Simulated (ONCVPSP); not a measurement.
Pseudopotential generation for plutonium (Pu): ONCV, PBE, fully relativistic.

ONCVPSP 4.0.1 input, shortened (lines: element, Z, core and valence counts, functional; n l f; lmax; l rc ep ncon nbas qcut; lloc lpopt rc5 dvloc0; l nproj debl; icmod fcfact rcfact), PBE, fully relativistic:

```
  Pu 94.00   12    5        4      upf
    1    0    2.00
    2    0    2.00
    2    1    6.00
    3    0    2.00
    3    1    6.00
    3    2   10.00
    4    0    2.00
    4    1    6.00
    4    2   10.00
    4    3   14.00
    5    0    2.00
    5    1    6.00
    5    2   10.00
    5    3    6.00
    6    0    2.00
    6    1    6.00
    7    0    2.00
    3
    0    1.95    0.00    4    8    5.40
    1    2.95    0.00    4    8    5.10
    2    1.35    0.00    4    8   12.60
    3    1.40    0.00    4    9   10.20
    4    5    0.85    0.00
    0    2    1.60
    1    1    1.20
    2    2    3.50
    3    1    3.10
    0    0.00    0.00
```

Open shells are filled in proportion to 2j + 1.

In the d channel the program set the typed energies aside and used -3.738, 0.250 Ha (j = l + 1/2; the other j can differ).

All-electron outer shells of the reference configuration (PBE, scalar-relativistic, ld1.x):

```tsv
shell	level (eV)	outermost node (bohr)	outermost maximum (bohr)
5d	-105.97	0.41	0.76
6s	-49.01	0.75	1.29
6p	-22.38	0.85	1.56
7s	-3.85	1.69	3.47
5f	-1.97	0.42	0.99
```

(1) Estimate the cutoffs (Ha) at which the residual kinetic energy of the hardest occupied pseudo-wave falls to 1 and 0.1 mHa per electron.

(2) Does the potential have ghost states?

## Answers

(1) 52 Ha and 60 Ha.

(2) Ghosts flagged at negative energy: s at -682.0 eV, p3/2 at -346.8 eV, p1/2 at -299.5 eV; GHOST(+) flagged for s at 85.1 eV. A true bound ghost makes a file unfit for plane-wave use.

Its largest configuration-test error is +3.2 meV (5d10 5f6 6s2 6p6 7s1). 2 of 4 tests not solved or not reliable.

The ONCVPSP run behind this took 7.5 s (wall time) on one thread (processor not recorded).
